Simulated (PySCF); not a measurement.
# Radial density of Cf²⁺ (californium, charge +2)

MN15, [Rn] 5f9 7s1, one real determinant (an excited configuration). Computed with PySCF 2.14 in cc-pVDZ-X2C, with the spin-free X2C one-electron Hamiltonian (Gaussian nucleus).

```
r (bohr)  4πr²ρ (e/bohr)  4πr²(ρα − ρβ)
  0.0111           136.2         0.0008
  0.0186           130.8         0.0018
  0.0313           187.7         0.0071
  0.0526           171.3         0.0047
  0.0886           175.3         0.1622
   0.149           148.3         0.9201
   0.251           140.3         1.1891
   0.421           65.11         0.1521
   0.709           43.66         4.4098
    1.19           18.01         3.9138
    2.01           4.549         0.8322
    3.37          0.5077         0.3808
    5.67         0.04821         0.0478
    9.54       0.0005845         0.0006
```

Densities and radii are taken from the X2C orbitals without a picture-change correction, which distorts them close to the nucleus.

⟨L²⟩ = 24.09 against 30 for a pure H term, so this real determinant mixes terms. Spin-orbit coupling, absent here, splits the open shell strongly.
